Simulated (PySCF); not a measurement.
A side-by-side comparison of computed properties.

First species: C₅H₁₀O₄S.
SMILES: `COCO[C@H]1CCS1(=O)=O`

Second species: C4H12N2Si2.
Structure used (GFN2-xTB), in Å, numbered top down from 1:
```
atom  x, y, z in Å
C1    -1.591   -0.199    1.468
Si2   -0.325   -0.463    0.060
C3    -0.673   -2.174   -0.718
C4    -0.856    0.803   -1.324
C5    -0.600    2.130   -0.886
N6    -0.360    3.177   -0.486
Si7    1.865   -0.123    0.754
N8     2.464    1.220   -0.141
H9    -1.560    0.823    1.835
H10   -1.379   -0.855    2.307
H11   -2.609   -0.401    1.146
H12   -0.467   -2.961    0.001
H13   -1.710   -2.280   -1.026
H14   -0.050   -2.358   -1.588
H15   -1.918    0.705   -1.556
H16   -0.288    0.622   -2.237
H17    2.792   -1.210    0.415
H18    1.929    0.019    2.224
H19    3.432    1.482   -0.038
H20    1.901    2.054   -0.213
```

Levels: PBE0/pcSseg-1 for dipole moment, HOMO energy, LUMO energy and HOMO–LUMO gap; GFN2-xTB for rotational constant A and rotational constant C. Geometries: GFN2-xTB. All species are isolated and taken at one optimised geometry, non-relativistic unless stated; the electronic structure was computed with PySCF and density fitting.

Dipoles, sizes and rotational constants follow the conformer. The torsions of the flexible species, by atom-mapped SMILES:
- `[CH3:1][O:2][CH2:3][O:4][C@H:5]1[CH2:6][CH2:7][S:8]1(=[O:9])=[O:10]`: C1–O2–C3–O4 -70°, O2–C3–O4–C5 -67°, C3–O4–C5–C6 -177°
- `[CH3:1][Si:2]([CH3:3])([CH2:4][C:5]#[N:6])[SiH2:7][NH2:8]`: C1–Si2–C4–C5 69°, C1–Si2–Si7–N8 -117°, H–N8–Si7–Si2 -175°, H–N8–Si7–Si2 47°

Values for the first species:

```
Dipole moment         : 5.07 D
HOMO energy           : -7.71 eV
LUMO energy           : 0.81 eV
HOMO–LUMO gap         : 8.52 eV
Rotational constant A : 2.257 GHz
Rotational constant C : 0.656 GHz
```

Problem. Estimate the same properties for the second species, and the change in each.

Solution. 
| property | first | second | second less first |
| --- | --- | --- | --- |
| dipole moment | 5.07 D | 3.26 D | -1.81 D |
| HOMO energy | -7.71 eV | -7.28 eV | +0.43 eV |
| LUMO energy | 0.81 eV | -0.40 eV | -1.21 eV |
| HOMO–LUMO gap | 8.52 eV | 6.88 eV | -1.64 eV |
| rotational constant A | 2.257 GHz | 1.372 GHz | -0.885 GHz |
| rotational constant C | 0.656 GHz | 0.846 GHz | +0.190 GHz |

On the first: In atomic units the dipole is 1.99 e·bohr (1 au = 2.5417 D).

On the second: The dipole equals about 10.9 × 10⁻³⁰ C·m (1 D = 3.33564 × 10⁻³⁰ C·m). A dipole of 3.26 D is allowed in C1, and pure rotational transitions are dipole-allowed.

Timing: of two timed runs behind this (PBE0/pcSseg-1 NMR shielding; inputs of 20 atoms), the shorter took 72 s of wall time and the longer 76 s, on one thread of Arm Neoverse N1 (where recorded). Some hosts were shared with other jobs.
